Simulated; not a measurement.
Results of a calculation; reference values are marked as such.
Species: neutral rutherfordium. Configuration: [Rn] 5f12.5 6d2 7s2 7p1.5 (fractional occupations, a model configuration).

Code: a radial shooting solver on a logarithmic mesh with Libxc functionals. Model: Dirac Kohn-Sham, PBEsol, spin-unpolarised, spherical densities, finite nucleus; open shells fill j = l - 1/2 first; Fermi nuclear charge, rms radius 5.95 fm (estimated from 0.836 A^(1/3) + 0.57 fm).

Energy parts (eV):
part                       energy
total                 -1053165.85
kinetic                1396923.37
electron-nucleus      -2817700.28
Hartree                 383828.66
exchange-correlation    -16217.59

Orbitals (lengths in bohr, moments of r in powers of bohr):
orbital	occ.	eigenvalue (eV)	<r^4>	<r^2>	<r>
1s1/2	2	-157085.0	9.903e-08	0.0001815	0.01125
2s1/2	2	-30828.57	0.00001251	0.002614	0.04626
2p1/2	2	-29921.86	6.797e-06	0.001736	0.03663
2p3/2	4	-22734.17	0.00001647	0.002888	0.04864
3s1/2	2	-8084.811	0.0004455	0.01706	0.1214
3p1/2	2	-7654.107	0.0003666	0.01507	0.1130
3p3/2	4	-5946.099	0.0006950	0.02106	0.1345
3d3/2	4	-5269.385	0.0004256	0.01555	0.1151
3d5/2	6	-4952.007	0.0005052	0.01710	0.1211
4s1/2	2	-2211.583	0.008549	0.07730	0.2613
4p1/2	2	-2007.179	0.008398	0.07574	0.2575
4p3/2	4	-1535.283	0.01470	0.1008	0.2978
4d3/2	4	-1214.023	0.01439	0.09714	0.2904
4d5/2	6	-1132.359	0.01660	0.1046	0.3016
4f5/2	6	-709.0733	0.01469	0.09257	0.2826
4f7/2	8	-685.8619	0.01571	0.09593	0.2879
5s1/2	2	-533.2585	0.1332	0.3092	0.5256
5p1/2	2	-446.2235	0.1505	0.3260	0.5385
5p3/2	4	-319.1815	0.2664	0.4334	0.6212
5d3/2	4	-191.8373	0.3876	0.5106	0.6707
5d5/2	6	-173.1816	0.4551	0.5526	0.6978
5f5/2	6	-29.5998	1.726	0.9592	0.8983
5f7/2	6.5	-26.4370	1.961	1.015	0.9231
6s1/2	2	-85.7549	2.870	1.419	1.128
6p1/2	2	-57.9110	4.271	1.705	1.232
6p3/2	4	-35.8500	9.228	2.481	1.485
6d3/2	2	-6.5307	59.86	5.686	2.197
6d5/2	0	-5.1502	84.71	6.684	2.376
7s1/2	2	-7.9656	158.4	10.14	2.998
7p1/2	1.5	-3.2355	483.1	16.99	3.847
7p3/2	0	-1.6654	1378	28.20	4.934

The highest occupied level is 7p1/2 at -3.236 eV. The configuration is held as typed, so some empty levels lie below it. Summed over all electrons, <r^2> = 97.42 bohr^2, which gives a Langevin (diamagnetic) susceptibility term of -77.2 x 10^-6 cm^3/mol.

Timing: the run behind this took 0.24 s on one thread (processor not recorded).
